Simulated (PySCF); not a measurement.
## Computed properties of C₄H₁₀OSi, SMILES CC1([SiH2]O)CC1

C₄H₁₀OSi, SMILES CC1([SiH2]O)CC1. Geometry optimised at B3LYP-D3(BJ)/def2-SVP. This is a generated structure with no PubChem entry under its InChIKey; it may be hypothetical. The values are those of a single conformer. All values are computed for the isolated molecule unless a solvent is named; none is compared with measurement here.

**Structure.** All 42 harmonic modes at B3LYP-D3(BJ)/def2-SVP (PySCF) are real, so it is a minimum. With heavy atoms numbered as in [CH3:1][C:2]1([SiH2:3][OH:4])[CH2:5][CH2:6]1, the shortest bond between them is C5–C6 at 1.500 Å and the longest C2–Si3 at 1.871 Å.

**Vibrations.** The strongest infrared lines (harmonic, unscaled, degenerate partners summed) lie at 938 cm⁻¹ (155 km/mol, H 83 %, C 9 %), 913 cm⁻¹ (152 km/mol, H 82 %), 2186 cm⁻¹ (149 km/mol, H 97 %). The softest mode is at 69 cm⁻¹ and the zero-point energy is 81.8 kcal/mol.

**Electronic structure.** B3LYP/def2-TZVP (PySCF) places the frontier levels at -7.62 and 0.06 eV, a gap of 7.68 eV, and gives a dipole moment of 1.80 D and a mean polarisability of 75.0 bohr³. PBE/def2-TZVP (PySCF) at the same geometry gives -6.53 and -0.51 eV, so its gap is 1.66 eV narrower. An orbital gap is neither the optical nor the fundamental gap.

**Excitations.** TDA-ωB97X/def2-SVPD (PySCF) has S1 at 7.37 eV (168 nm, f = 0.008, weak); the most intense of the 6 singlets computed lies at 8.87 eV (f = 0.04). T1 (TDA) is at 7.13 eV, 0.24 eV under S1. TDA-PBE/def2-SVPD (PySCF) puts S1 at 5.94 eV. No vertical singlet excitation falls in the visible range (under 3.1 eV).

**NMR.** GIAO shifts at HF/pcSseg-1 (PySCF) (non-relativistic, atoms alike by connectivity averaged): ¹³C from -3.2 to 22.4 ppm against TMS; ¹H from 0.5 to 4.3 ppm against TMS; ²⁹Si at -7.1 ppm against TMS.
